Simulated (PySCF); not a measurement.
# Computed vibrations of [La(CO)]3+

[La(CO)]3+ (singlet). PySCF 2.14.0, RKS PBE0, La def2-SVP with ECP46, C def2-SVP, O def2-SVP; non-relativistic Hamiltonian with scalar-relativistic core potentials where named; density fitting; no spin-orbit coupling. Central differences of gradients.

```xyz
3

La    0.0000    0.0000   -0.5660
C     0.0000    0.0000    2.1733
O     0.0000    0.0000    3.2850
```

Run from Python with OMP_NUM_THREADS=2. Where DIIS fails, smearing, a level shift and second-order steps follow.
It took 5.5 s on 2 threads of Arm Neoverse V2 (shared host).

(1) What are the harmonic wavenumbers and infrared intensities?

(2) Is this a minimum?

## Answers

(1) Modes are labelled in C∞v; negative numbers are unstable modes, those under 60 cm⁻¹ near the noise; a finer grid moves soft modes by up to 10 cm⁻¹.
```csv
cm⁻¹,km/mol,symmetry
245,17.9,σ+
250,0.0,π
250,0.0,π
2409,0.3,σ+
```

(2) Yes. Ideal gas at 298.15 K and 1 bar: S = 270.4 J/(mol K), Cp = 51.3 J/(mol K), H − H(0 K) = 12.5 kJ/mol (rigid rotor, harmonic modes, spin degeneracy alone).
